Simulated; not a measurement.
Consider the formal exchange of groups at a C–N bond: `C[SiH2]N(C)[SiH3]` + `Cc1ccno1` → `Cc1cc(C)on1` + `C[SiH2]N[SiH3]`.

Gas-phase electronic energies from the program, PBE0-D4/def2-TZVP geometries. CCSD(T)/CBS adds triple-zeta CCSD(T) − MP2 to the extrapolated MP2 energy (def2 sets, frozen cores). Functionals use def2-TZVPP. One conformer a species, not always the lowest.

```tsv
species	r2SCAN0-D4 energy (Eh)
`C[SiH2]N(C)[SiH3]`	-716.52935
`Cc1ccno1`	-285.27607
`Cc1cc(C)on1`	-324.58564
`C[SiH2]N[SiH3]`	-677.24458
```

Task: Work out ΔE.

Result: ΔE = (-324.58564) + (-677.24458) − (-716.52935) − (-285.27607) = -0.02480 Eh = -65.1 kJ/mol. CCSD(T)/CBS gives -61.9 kJ/mol.

Largest T1 diagnostic among the species: 0.015.

From BLYP to BHLYP (50 % exact exchange), in def2-TZVPP and without D4, ΔE moves by −3.6 kJ/mol. In def2-TZVPP, CCSD(T) changes the Hartree–Fock value by +9.4 kJ/mol (the triples alone add +1.6 kJ/mol) and MP2 changes it by +8.4 kJ/mol. At CCSD(T), def2-SVP lies +5.8 kJ/mol from the extrapolated value and def2-TZVPP +1.4 kJ/mol.

Wall times of runs on species here: PBE0-D4/def2-TZVP vibrational analysis (4 runs), 88 s to 2.6 min each. They ran on 2 to 4 threads of AMD EPYC 7R13 or Intel Xeon Platinum 8488C, plus one NVIDIA H100 GPU for 2 of the runs. Shared hosts and GPUs; development build.
